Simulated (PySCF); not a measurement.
Ground-state electric properties of a mixed set of molecules.

All values: PBE0/def2-SVPD (PySCF) at GFN2-xTB geometries, gas phase, one conformer each. Core orbitals are frozen in the response; Δα² is half the sum of the squared differences of the principal polarisabilities. Dipoles and anisotropies that the point group forbids are given as zero.

**Question.** Rank by HOMO energy, highest first.
A. `N#CCC[C@H]1C=C1C#N`
B. `C#C/C(C#N)=N\C1CC1`
C. `FC1=COC(F)=CO1`
D. `C#Cc1cnncc1C`
E. `O=C=Nc1ccccc1`

**Answer.** C (-6.28 eV), D (-6.67 eV), E (-7.01 eV), B (-7.81 eV), A (-8.22 eV).

**Question.** Rank by polarisability anisotropy Δα, lowest first.
A. `C#Cc1cnncc1C`
B. `[O:1]=[C:2]=[N:3][c:4]1[cH:5][cH:6][cH:7][cH:8][cH:9]1` with C2–N3–C4–C5 180° (phenyl isocyanate)
C. `[N:1]#[C:2][CH2:3][CH2:4][C@H:5]1[CH:6]=[C:7]1[C:8]#[N:9]` with C2–C3–C4–C5 -64°, C3–C4–C5–C6 -144°
D. `FC1=COC(F)=CO1`
E. `[CH:1]#[C:2]/[C:3]([C:4]#[N:5])=[N:6]\[CH:7]1[CH2:8][CH2:9]1` with C3–N6–C7–C8 147°

**Answer.** D (3.59 Å³), C (4.55 Å³), E (9.33 Å³), A (9.82 Å³), B (11.34 Å³).

**Question.** Rank by dipole moment, highest first.
A. `[O:1]=[C:2]=[N:3][c:4]1[cH:5][cH:6][cH:7][cH:8][cH:9]1` with C2–N3–C4–C5 180° (phenyl isocyanate)
B. `C1(F)OC=C(OC=1)F`
C. `[SiH3:1][PH:2][c:3]1[cH:4][cH:5][cH:6][cH:7][n:8]1` with Si1–P2–C3–C4 -162°
D. `[CH:1]#[C:2]/[C:3]([C:4]#[N:5])=[N:6]\[CH:7]1[CH2:8][CH2:9]1` with C3–N6–C7–C8 147°
E. `C#Cc1cnncc1C`
F. `[N:1]#[C:2][CH2:3][CH2:4][C@H:5]1[CH:6]=[C:7]1[C:8]#[N:9]` with C2–C3–C4–C5 -64°, C3–C4–C5–C6 -144°

**Answer.** D (5.36 D), F (5.14 D), E (4.65 D), C (2.98 D), A (2.59 D), B (0.00 D).

All values together:

```json
{"SMILES": "C#C/C(C#N)=N\\C1CC1", "formula": "C7H6N2", "μ (D)": "5.36", "HOMO (eV)": "-7.81", "LUMO (eV)": "-2.44", "α (Å³)": "14.62", "Δα (Å³)": "9.33", "electrons": "62", "α per electron (Å³)": "0.236"}
{"SMILES": "C#Cc1cnncc1C", "formula": "C7H6N2", "μ (D)": "4.65", "HOMO (eV)": "-6.67", "LUMO (eV)": "-2.01", "α (Å³)": "13.88", "Δα (Å³)": "9.82", "electrons": "62", "α per electron (Å³)": "0.224"}
{"SMILES": "O=C=Nc1ccccc1", "formula": "C7H5NO", "μ (D)": "2.59", "HOMO (eV)": "-7.01", "LUMO (eV)": "-0.84", "α (Å³)": "13.53", "Δα (Å³)": "11.34", "electrons": "62", "α per electron (Å³)": "0.218"}
{"SMILES": "FC1=COC(F)=CO1", "formula": "C4H2F2O2", "μ (D)": "0.00", "HOMO (eV)": "-6.28", "LUMO (eV)": "-0.48", "α (Å³)": "7.60", "Δα (Å³)": "3.59", "electrons": "60", "α per electron (Å³)": "0.127"}
{"SMILES": "N#CCC[C@H]1C=C1C#N", "formula": "C7H6N2", "μ (D)": "5.14", "HOMO (eV)": "-8.22", "LUMO (eV)": "-2.27", "α (Å³)": "12.78", "Δα (Å³)": "4.55", "electrons": "62", "α per electron (Å³)": "0.206"}
{"SMILES": "c1ccc2[nH]ncc2c1", "formula": "C7H6N2", "μ (D)": "1.73", "HOMO (eV)": "-6.58", "LUMO (eV)": "-0.91", "α (Å³)": "13.47", "Δα (Å³)": "9.25", "electrons": "62", "α per electron (Å³)": "0.217"}
{"SMILES": "[SiH3]Pc1ccccn1", "formula": "C5H8NPSi", "μ (D)": "2.98", "HOMO (eV)": "-6.74", "LUMO (eV)": "-1.11", "α (Å³)": "17.53", "Δα (Å³)": "9.72", "electrons": "74", "α per electron (Å³)": "0.237"}
```

Conformers: `[CH:1]#[C:2]/[C:3]([C:4]#[N:5])=[N:6]\[CH:7]1[CH2:8][CH2:9]1` with C3–N6–C7–C8 147°; `[O:1]=[C:2]=[N:3][c:4]1[cH:5][cH:6][cH:7][cH:8][cH:9]1` with C2–N3–C4–C5 180°; `[N:1]#[C:2][CH2:3][CH2:4][C@H:5]1[CH:6]=[C:7]1[C:8]#[N:9]` with C2–C3–C4–C5 -64°, C3–C4–C5–C6 -144°; `[SiH3:1][PH:2][c:3]1[cH:4][cH:5][cH:6][cH:7][n:8]1` with Si1–P2–C3–C4 -162°.

**Question.** How closely does the mean polarisability follow the number of electrons in this set?

**Answer.** The correlation coefficient is 0.73; α per electron runs from 0.127 to 0.237 Å³.

Cost: 7 timed runs behind this (TDDFT PBE0/def2-SVPD; inputs of 10 to 16 atoms) needed 18 to 92 s of wall time each (median 55 s), on one thread of various Arm Neoverse and Intel Xeon processors (where recorded). Some hosts were shared with other jobs, which can slow a run.
